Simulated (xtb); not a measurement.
xtb input (GFN1-xTB):

```bash
xtb mol.xyz --gfn 1 --sp --chrg 0 --uhf 1
```
mol.xyz:
```
14

C     -1.62716027    -0.87471533    -0.43949625
C     -0.57353451     0.00802121     0.12689650
C     -0.53645204     1.38087954    -0.54835076
C      0.78895513    -0.68169206     0.08006063
O      1.71962932     0.10202203     0.82206675
H     -1.62221708    -1.93992186    -0.24724397
H     -2.48313190    -0.45703705    -0.95115441
H     -0.78463246     0.16815656     1.19819426
H     -0.31951801     1.27708729    -1.61452577
H      0.23222438     2.00899091    -0.10070274
H     -1.49849042     1.88658288    -0.44826622
H      0.70359063    -1.68737252     0.50963518
H      1.10849164    -0.78415328    -0.96475719
H      2.59579868    -0.28346948     0.72762606
```

Output:

```
-----------------------------------------------------------
     |                   =====================                   |
     |                           x T B                           |
     |                   =====================                   |
     |                         S. Grimme                         |
     |          Mulliken Center for Theoretical Chemistry        |
     |                    University of Bonn                     |
      -----------------------------------------------------------

   xtb is free software: you can redistribute it and/or modify it under
   the terms of the GNU Lesser General Public License as published by
   the Free Software Foundation, either version 3 of the License, or
   (at your option) any later version.

   xtb is distributed in the hope that it will be useful,
   but WITHOUT ANY WARRANTY; without even the implied warranty of
   MERCHANTABILITY or FITNESS FOR A PARTICULAR PURPOSE.  See the
   GNU Lesser General Public License for more details.

   Cite this work as:
   * C. Bannwarth, E. Caldeweyher, S. Ehlert, A. Hansen, P. Pracht,
     J. Seibert, S. Spicher, S. Grimme, WIREs Comput. Mol. Sci., 2020, 11,
     e01493. DOI: 10.1002/wcms.1493

   for GFN2-xTB:
   * C. Bannwarth, S. Ehlert and S. Grimme., J. Chem. Theory Comput., 2019,
     15, 1652-1671. DOI: 10.1021/acs.jctc.8b01176
   for GFN1-xTB:
   * S. Grimme, C. Bannwarth, P. Shushkov, J. Chem. Theory Comput., 2017,
     13, 1989-2009. DOI: 10.1021/acs.jctc.7b00118
   for GFN0-xTB:
   * P. Pracht, E. Caldeweyher, S. Ehlert, S. Grimme, ChemRxiv, 2019, preprint.
     DOI: 10.26434/chemrxiv.8326202.v1
   for GFN-FF:
   * S. Spicher and S. Grimme, Angew. Chem. Int. Ed., 2020, 59, 15665-15673.
     DOI: 10.1002/anie.202004239

   for ALPB and GBSA implicit solvation:
   * S. Ehlert, M. Stahn, S. Spicher, S. Grimme, J. Chem. Theory Comput.,
     2021, 17, 4250-4261. DOI: 10.1021/acs.jctc.1c00471

   for ddCOSMO and CPCM-X implicit solvation:
   * M. Stahn, S. Ehlert, S. Grimme, J. Phys. Chem. A,
     2023, XX, XXXX-XXXX. DOI: 10.1021/acs.jpca.3c04382

   for DFT-D4:
   * E. Caldeweyher, C. Bannwarth and S. Grimme, J. Chem. Phys., 2017,
     147, 034112. DOI: 10.1063/1.4993215
   * E. Caldeweyher, S. Ehlert, A. Hansen, H. Neugebauer, S. Spicher,
     C. Bannwarth and S. Grimme, J. Chem. Phys., 2019, 150, 154122.
     DOI: 10.1063/1.5090222
   * E. Caldeweyher, J.-M. Mewes, S. Ehlert and S. Grimme, Phys. Chem. Chem. Phys.
     2020, 22, 8499-8512. DOI: 10.1039/D0CP00502A

   for sTDA-xTB:
   * S. Grimme and C. Bannwarth, J. Chem. Phys., 2016, 145, 054103.
     DOI: 10.1063/1.4959605

   in the mass-spec context:
   * V. Asgeirsson, C. Bauer and S. Grimme, Chem. Sci., 2017, 8, 4879.
[...]
         :: total energy             -17.927327371589 Eh    ::
         :: gradient norm              0.016343919997 Eh/a0 ::
         :: HOMO-LUMO gap              6.014107395032 eV    ::
         ::.................................................::
         :: SCC energy               -18.120985456496 Eh    ::
         :: -> electrostatic           0.045612226059 Eh    ::
         :: repulsion energy           0.198025943657 Eh    ::
         :: dispersion energy         -0.004367858750 Eh    ::
         :: halogen bond corr.         0.000000000000 Eh    ::
         :: add. restraining           0.000000000000 Eh    ::
         :: total charge               0.000000000000 e     ::
         :::::::::::::::::::::::::::::::::::::::::::::::::::::

           -------------------------------------------------
          |                Property Printout                |
           -------------------------------------------------

    * Orbital Energies and Occupations

         #    Occupation            Energy/Eh            Energy/eV
      -------------------------------------------------------------
         1        2.0000           -0.7718098             -21.0020
       ...           ...                  ...                  ...
         4        2.0000           -0.6234306             -16.9644
         5        2.0000           -0.6094151             -16.5830
         6        2.0000           -0.5881482             -16.0043
         7        2.0000           -0.5759360             -15.6720
         8        2.0000           -0.5567969             -15.1512
         9        2.0000           -0.5369539             -14.6113
        10        2.0000           -0.5170112             -14.0686
        11        2.0000           -0.5146583             -14.0046
        12        2.0000           -0.4877201             -13.2715
        13        2.0000           -0.4808354             -13.0842
        14        2.0000           -0.4720631             -12.8455
        15        2.0000           -0.4560834             -12.4107
        16        1.0000           -0.3458891              -9.4121 (HOMO)
        17                         -0.1248747              -3.3980 (LUMO)
        18                         -0.1192468              -3.2449
Note: The following floating-point exceptions are signalling: IEEE_DENORMAL
normal termination of xtb
        19                         -0.1104188              -3.0046
        20                         -0.0950480              -2.5864
        21                         -0.0874415              -2.3794
        22                         -0.0642353              -1.7479
        23                         -0.0580789              -1.5804
        24                         -0.0461923              -1.2570
        25                         -0.0373836              -1.0173
        26                          0.0761533               2.0722
        27                          0.0904834               2.4622
       ...                                ...                  ...
        38                          0.4607554              12.5378
      -------------------------------------------------------------
                  HL-Gap            0.2210144 Eh            6.0141 eV
             Fermi-level           -0.3181841 Eh           -8.6582 eV

  Mulliken/CM5 charges         n(s)   n(p)   n(d)
     1C    -0.12795 -0.23254   1.074  3.054  0.000
     2C     0.00885 -0.05790   1.049  2.942  0.000
     3C    -0.08545 -0.23340   1.009  3.076  0.000
     4C     0.19681  0.11247   0.994  2.810  0.000
     5O    -0.57060 -0.78865   1.692  4.878  0.000
     6H     0.03110  0.08353   0.969  0.000  0.000
     7H     0.03663  0.08927   0.963  0.000  0.000
     8H     0.05441  0.11517   0.946  0.000  0.000
     9H     0.02512  0.07767   0.975  0.000  0.000
    10H     0.04381  0.09891   0.956  0.000  0.000
    11H     0.02838  0.08028   0.972  0.000  0.000
    12H     0.01119  0.07315   0.989  0.000  0.000
    13H     0.00896  0.07110   0.991  0.000  0.000
    14H     0.33875  0.51094   0.661  0.000  0.000

Wiberg/Mayer (AO) data.
largest (>0.10) Wiberg bond orders for each atom

 ---------------------------------------------------------------------------
     #   Z sym  total        # sym  WBO       # sym  WBO       # sym  WBO
 ---------------------------------------------------------------------------
     1   6 C    3.195 --     2 C    1.092     7 H    0.986     6 H    0.986
     2   6 C    3.995 --     1 C    1.092     3 C    0.999     4 C    0.973
                             8 H    0.920
     3   6 C    3.996 --     2 C    0.999     9 H    0.988    11 H    0.987
                            10 H    0.985
     4   6 C    3.922 --    13 H    0.975    12 H    0.974     2 C    0.973
                             5 O    0.953
     5   8 O    1.903 --     4 C    0.953    14 H    0.882
     6   1 H    1.003 --     1 C    0.986
     7   1 H    1.003 --     1 C    0.986
     8   1 H    1.008 --     2 C    0.920
     9   1 H    1.006 --     3 C    0.988
    10   1 H    1.008 --     3 C    0.985
    11   1 H    1.005 --     3 C    0.987
    12   1 H    1.016 --     4 C    0.974
    13   1 H    1.016 --     4 C    0.975
    14   1 H    0.896 --     5 O    0.882
 ---------------------------------------------------------------------------

Topologies differ in total number of bonds
Writing topology from bond orders to xtbtopo.mol

 dipole moment from electron density (au)
     X       Y       Z
   0.3820  -0.6293  -0.3243  total (Debye):    2.045

           -------------------------------------------------
          | TOTAL ENERGY              -17.927327371589 Eh   |
          | GRADIENT NORM               0.016343919997 Eh/α |
          | HOMO-LUMO GAP               6.014107395032 eV   |
           -------------------------------------------------

------------------------------------------------------------------------
------------------------------------------------------------------------
 total:
 SCF:
```
